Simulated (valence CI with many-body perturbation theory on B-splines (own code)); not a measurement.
**Cm XXXIII: calculated level list**

Computed by configuration interaction combined with many-body perturbation theory (CI+MBPT): four valence electrons over a frozen Dirac-Fock core [Kr] 4d10 4f14, a basis of 11 s, 11 p, 10 d, 8 f, 5 g, 2 h functions for each j, with the one-electron correlation potential Σ1, the two-electron term Σ2, the three-electron term Σ3, Breit, model QED; selected CI, second order for the rest, scaled by the run's own slope (own B-spline code, finite nucleus).

The last digits are not significant, and no measured levels were compared; by estimate large intervals hold to a few tenths of a per cent, small ones and those within an open d or f shell to about a per cent. The list stops below the first excitations out of the core.

Levels 1 to 7 of 7, with energies above the lowest level, (5s^2 5p1/2^2) J=0. "Leading %" is the weight of the configuration and term that name the level; weights of strongly mixed levels are sums over their largest components and can fall short, so below about 35 % the name and the second component can differ from the true leading terms, or belong to a minority configuration. In the jj column 3d3/2^4 stands for four electrons in 3d with j = 3/2.

| No. | Configuration | Term | J | E (cm⁻¹) | Leading % | Second component | Leading jj |
| --- | --- | --- | --- | --- | --- | --- | --- |
| 1 | 5s2 5p2 | 3P | 0 | 0 | 69 | 31 % 5s2 5p2 1S | 5s^2 5p1/2^2 (100 %) |
| 2 | 5s2 5p2 | 3P | 1 | 728370 | 100 |  | 5s^2 5p1/2 5p3/2 (100 %) |
| 3 | 5s2 5p2 | 1D | 2 | 750960 | 64 | 35 % 5s2 5p2 3P | 5s^2 5p1/2 5p3/2 (99 %) |
| 4 | 5s 5p3 | 3P° | 2 | 1331400 | 47 | 28 % 5s 5p3 5S° | 5s 5p1/2^2 5p3/2 (98 %) |
| 5 | 5s 5p3 | 3D° | 1 | 1406200 | 33 | 27 % 5s 5p3 1P° | 5s 5p1/2^2 5p3/2 (96 %) |
| 6 | 5s2 5p2 | 3P | 2 | 1497300 | 64 | 35 % 5s2 5p2 1D | 5s^2 5p3/2^2 (99 %) |
| 7 | 5s2 5p2 | 1S | 0 | 1546500 | 68 | 31 % 5s2 5p2 3P | 5s^2 5p3/2^2 (99 %) |

The ionisation energy to 5s2 5p 2P°_1/2 of the next ion comes out as 1140.2 eV (NIST: 1140 ± 60 eV (theoretical)). All 7 levels together are meant to be complete up to 1638300 cm⁻¹.

Time and hardware: the calculation behind this needed 1.7 min (wall time) on one thread of Arm Neoverse V1. The host was shared with other jobs.
